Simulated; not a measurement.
A set of 12 reactions (redistribution), with CCSD(T)/CBS values in kJ/mol:

```json
{"reaction": "`B[SiH](F)F` + `C[CH2][GeH2][SiH3]` → `B[CH2][GeH2][SiH3]` + `C[SiH](F)F`", "ΔE": "-121.0"}
{"reaction": "`[NH2][Cd][SH]` + `F[SiH2]S[SiH3]` → `[F][Cd][SH]` + `N[SiH2]S[SiH3]`", "ΔE": "34.6"}
{"reaction": "`B[SiH](F)F` + `FCO[SiH2][SeH]` → `B[SiH](F)[SeH]` + `FCO[SiH2]F`", "ΔE": "-17.1"}
{"reaction": "`[NH2][Cd][SH]` + `CSB(C)O` → `C[S][Cd][NH2]` + `CB(O)S`", "ΔE": "17.1"}
{"reaction": "`NC[O][InH2]` + `C[CH2][ZnH]` → `C[CH2][InH2]` + `NC[O][ZnH]`", "ΔE": "-2.7"}
{"reaction": "`B[O][AlH][BH2]` + `[F][GeH2][O][SiH3]` → `B[O][GeH2][F]` + `[BH2][AlH][O][SiH3]`", "ΔE": "-5.0"}
{"reaction": "`B[Si](F)(F)F` + `[CH3][Zn][S][Si](C)(C)C` → `[CH3][Zn][S][Si](F)(F)F` + `B[Si](C)(C)C`", "ΔE": "5.5"}
{"reaction": "`Cl[SiH2]C[SiH2]Cl` + `[OH][SnH2][OH]` → `[SiH3]C[SiH2]Cl` + `[OH][SnH]([OH])[Cl]`", "ΔE": "-2.1"}
{"reaction": "`F[SiH](Cl)S[SiH2]Cl` + `B[SiH2]C` → `C[SiH](Cl)S[SiH2]Cl` + `B[SiH2]F`", "ΔE": "-5.3"}
{"reaction": "`F[SiH](Cl)S[SiH2]Cl` + `[SiH3]C1N[SiH2]1` → `Cl[SiH2]S[SiH2]Cl` + `F[Si@H]1N[C@@H]1[SiH3]`", "ΔE": "0.5"}
{"reaction": "`[ZnH][O][SiH2]Br` + `CB(Cl)O[SiH3]` → `C[SiH2][O][ZnH]` + `[SiH3]OB(Cl)Br`", "ΔE": "55.7"}
{"reaction": "`COBC=O` + `CB(O)S` → `CBC=O` + `COB(O)S`", "ΔE": "25.5"}
```

Computed with an electronic-structure code on PBE0-D4/def2-TZVP structures; ΔE is electronic, products minus reactants. CCSD(T)/CBS is the MP2 limit (def2-TZVPP, def2-QZVPP) plus CCSD(T) − MP2 in def2-TZVPP, frozen cores. This one scheme is used for every species. Functionals use def2-TZVPP. B3LYP here is the variant with VWN-RPA as its local correlation; programs differ in this. Elements past krypton have def2 core potentials. For Br, Cd, Ge, In, Se, Sn outer-core shells are correlated without core-valence functions, which leaves a few kJ/mol of doubt a bond. Scalar relativity is left out up to krypton. Each species was taken in one conformer, which may not be the lowest. Close contacts that the SMILES don't draw, and that count in the energies: Se···B 2.25 Å in `B[SiH](F)[SeH]`.

Give the mean, mean absolute and largest difference (level minus CCSD(T)/CBS, kJ/mol) for: PBE-D4, r2SCAN-D4, PBE0-D4, ωB97M-V, PBE, B3LYP, HF/def2-TZVPP, MP2/def2-TZVPP, CCSD/def2-TZVPP, HF/def2-QZVPP, MP2/def2-QZVPP, HF/CBS(def2), MP2/CBS(def2), CCSD/CBS(def2). (Estimate.)

The program gave:
```json
{"level": "PBE-D4", "mean": "-3.1", "mean absolute": "5.0", "largest": "-29.1"}
{"level": "r2SCAN-D4", "mean": "-3.1", "mean absolute": "4.4", "largest": "-18.0"}
{"level": "PBE0-D4", "mean": "-2.3", "mean absolute": "3.3", "largest": "-16.8"}
{"level": "ωB97M-V", "mean": "-1.3", "mean absolute": "2.7", "largest": "-7.7"}
{"level": "PBE", "mean": "-3.0", "mean absolute": "5.1", "largest": "-28.5"}
{"level": "B3LYP", "mean": "-0.1", "mean absolute": "2.2", "largest": "5.0"}
{"level": "HF/def2-TZVPP", "mean": "3.9", "mean absolute": "10.2", "largest": "52.8"}
{"level": "MP2/def2-TZVPP", "mean": "-0.7", "mean absolute": "4.5", "largest": "13.6"}
{"level": "CCSD/def2-TZVPP", "mean": "0.8", "mean absolute": "2.8", "largest": "6.9"}
{"level": "HF/def2-QZVPP", "mean": "3.5", "mean absolute": "10.6", "largest": "53.5"}
{"level": "MP2/def2-QZVPP", "mean": "-0.9", "mean absolute": "3.6", "largest": "8.9"}
{"level": "HF/CBS(def2)", "mean": "3.5", "mean absolute": "10.6", "largest": "53.6"}
{"level": "MP2/CBS(def2)", "mean": "-0.9", "mean absolute": "3.1", "largest": "-9.2"}
{"level": "CCSD/CBS(def2)", "mean": "0.6", "mean absolute": "2.0", "largest": "9.2"}
```

The largest T1 diagnostic in the set is 0.016, for `NC[O][InH2]` (customary mark 0.02).

CCSD(T)/CBS is a level of theory with its own doubt, and the functionals carry their triple-zeta basis error, so these figures describe this set and don't rank the functionals.

Wall times of runs on species here (4 to 19 atoms): PBE-D4/def2-TZVPP single point (44 runs), 0.95 to 7.5 s each on 2 to 4 threads, plus one NVIDIA H100 GPU for 5 of the runs; r2SCAN-D4/def2-TZVPP single point (44 runs), 1.8 to 14 s each on 2 to 4 threads, plus one NVIDIA H100 GPU for 5 of the runs; wB97M-V/def2-TZVPP single point (44 runs), 3.9 to 30 s each on 2 to 4 threads, plus one NVIDIA H100 GPU for 5 of the runs; MP2/def2-QZVPP single point (36 runs), 3.1 to 47 s each on 2 to 4 threads, plus one NVIDIA H100 GPU for 5 of the runs; PBE0-D4/def2-TZVP relaxation (44 runs), 6.5 s to 2.2 min each on 2 to 4 threads, plus one NVIDIA H100 GPU for 9 of the runs; PBE0-D4/def2-TZVP vibrational analysis (31 runs), 13 s to 8.5 min each on 2 to 4 threads, plus one NVIDIA H100 GPU for 3 of the runs. They ran on various AMD EPYC, Arm Neoverse and Intel Xeon processors (where recorded). Some hosts and some GPUs were shared, so the times are rough. The program was a development build.
